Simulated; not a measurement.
Am LXXXIII, configuration [Ne] 3s2 3p1. Method: Dirac Kohn-Sham, BLYP, spin-unpolarised, spherical densities, finite nucleus; open shells fill j = l - 1/2 first; Fermi nuclear charge, rms radius 5.9048 fm; computed with a radial shooting solver on a logarithmic mesh with Libxc functionals.

Spin-orbit splittings of the eigenvalues, e(l+1/2) - e(l-1/2), with zeta = 2 splitting/(2l+1) and mean radii in bohr:

shell  occ.  splitting (eV)  zeta (eV)  <r> j=l-1/2  <r> j=l+1/2
2p        6            4611       3074      0.04280      0.05309
3p        1            1270      846.9       0.1212       0.1366

Cost: the run behind this took 0.06 s of wall time on one thread (processor not recorded).
